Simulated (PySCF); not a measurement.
Input for PySCF:
```python
from pyscf import gto, scf, dft

mol = gto.M(
    atom='''
C     0.00386916    0.00066529    0.10150064
H     0.00046091    0.97908788   -0.31139250
H    -0.02367585   -0.98307960   -0.29761136
''',
    basis='aug-cc-pvdz',
    spin=2,
    verbose=4,
)

mf = dft.UKS(mol)
mf.xc = 'b3lyp'
mf.kernel()
mf.analyze()
```

### Question
What does this run give for the dipole moment, <S^2>?

### Answer

```json
{
  "dipole_moment": "0.60 D",
  "<S^2>": "2.005"
}
```

These values belong to the state on which the SCF converged, which isn't shown to be the lowest.
